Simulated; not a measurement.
`C#[C][Hf]([F])([F])[F]` + `[F][AlH2]` → `[F][Hf]([F])([F])[F]` + `C#[C][AlH2]`  (redistribution)

Program: an electronic-structure code. Geometries: PBE0-D4/def2-TZVP. ΔE: electronic, gas phase. CCSD(T)/CBS is the MP2 limit (def2-TZVPP, def2-QZVPP) plus CCSD(T) − MP2 in def2-TZVPP, frozen cores. This one scheme is used for every species. Functionals use def2-TZVPP. B3LYP here is the variant with VWN-RPA as its local correlation; programs differ in this. def2 core potentials past Kr. For Hf outer-core shells are correlated without core-valence functions, which leaves a few kJ/mol of doubt a bond.

```
         level  ΔE (kJ/mol)  difference from CCSD(T)/CBS
   LDA (SPW92)        -24.2                         -9.2
        PBE-D4        -25.1                        -10.1
       BLYP-D4        -22.2                         -7.2
        B97M-V        -22.3                         -7.3
       PBE0-D4        -23.6                         -8.6
    r2SCAN0-D4        -21.4                         -6.4
  CAM-B3LYP-D4        -22.1                         -7.1
       ωB97M-V        -20.7                         -5.7
        r2SCAN        -23.7                         -8.7
          PBE0        -23.6                         -8.6
         B3LYP        -20.5                         -5.5
     CAM-B3LYP        -22.1                         -7.1
       LC-ωPBE        -28.7                        -13.7
   HF/def2-SVP        -28.4                        -13.4
 HF/def2-TZVPP        -18.1                         -3.1
MP2/def2-TZVPP        -11.6                          3.4
   CCSD(T)/CBS        -15.0                            0
```

Largest T1 diagnostic among the species: 0.016.

Leaving LDA and LC-ωPBE aside and taking each functional with its dispersion term where it has one, the values, not all of them listed here, spread over 9.8 kJ/mol, from revPBE-D4 to B2PLYP. At CCSD(T), def2-SVP lies −12.1 kJ/mol from the extrapolated value and def2-TZVPP +1.8 kJ/mol. In def2-TZVPP, CCSD(T) changes the Hartree–Fock value by +4.9 kJ/mol (the triples alone add +0.4 kJ/mol) and MP2 changes it by +6.6 kJ/mol.

CCSD(T)/CBS has its own doubt, a few kJ/mol and more with outer-core shells, so smaller differences from it don't rank the levels.

Wall times of runs on species here (4 to 7 atoms): revPBE-D4/def2-TZVPP single point (4 runs), 0.3 to 2.1 s each on 2 to 4 threads; PBE-D4/def2-TZVPP single point (4 runs), 0.4 to 2.5 s each on 2 to 4 threads; B3LYP-D4/def2-TZVPP single point (4 runs), 0.45 to 3.9 s each on 2 to 4 threads; CCSD(T)/def2-QZVPP single point, 4.2 s on 4 threads; wB97M-V/def2-TZVPP single point (4 runs), 1.1 to 11 s each on 2 to 4 threads; CCSD(T)/def2-TZVPP single point (4 runs), 0.6 s to 3.8 min each on 2 to 4 threads. They ran on Arm Neoverse V1 or Arm Neoverse V2 (where recorded). Some hosts were shared with other jobs. The program was a development build.
